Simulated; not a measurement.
The numbers below are computed, except where a source is named.
Species: Mg IX. Configuration: [He] 2s2. Level of theory: non-relativistic Kohn-Sham, PBE, spin-polarised, spherical densities, point nucleus (a radial shooting solver on a logarithmic mesh with Libxc functionals).

Radial electron density D(r) = 4 pi r^2 rho(r):

```
   r/bohr * D(r) (the largest magnitude, 13.3, reaches the edge; | marks zero)
 0.004173 |*
 0.005056 |*
 0.006176 | *
 0.007483 |  *
  0.00914 |   *
  0.01107 |     *
  0.01342 |       *
  0.01639 |          *
  0.01986 |             *
  0.02406 |                  *
  0.02939 |                        *
  0.03561 |                               *
  0.04349 |                                      *
   0.0527 |                                             *
  0.06386 |                                                   *
  0.07799 |                                                      *
   0.0945 |                                                     *
   0.1145 |                                                *
   0.1399 |                                       *
   0.1695 |                            *
    0.207 |                  *
   0.2508 |            *
   0.3039 |           *
   0.3712 |             *
   0.4497 |               *
   0.5493 |               *
   0.6656 |           *
   0.8064 |      *
    0.985 |  *
    1.193 |*
    1.446 *
    1.766 *
```

D(r) has 2 maxima, at r = 0.0831, 0.479 bohr, and minima at 0.290 bohr, inside which lie 2.07 electrons.

Time and hardware: the run behind this took 0.06 s on one thread (processor not recorded).
